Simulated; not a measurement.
Results of a calculation; reference values are marked as such.
Task: Successive ionisation energies (eV) of one element, from differences of total energies of ions in their ground configurations, starting at charge 88: 32506, 33259, 33666, 132965, 134906. Code: a radial shooting solver on a logarithmic mesh with Libxc functionals. Model: Dirac Kohn-Sham, relativistic LDA (MacDonald-Vosko exchange, VWN5 correlation), spin-unpolarised, spherical densities, finite nucleus; open shells fill j = l - 1/2 first; Fermi nuclear charge, rms radius 5.7436 fm. Which element is it?

Result: Neptunium (Z = 93). The first species listed is Np88+ in [He] 2s2 2p1, the last Np92+ in 1s1.

Run times: 5 timed runs behind this took 0.01 to 0.03 s of wall time each (median 0.01 s), on one thread (processor not recorded).
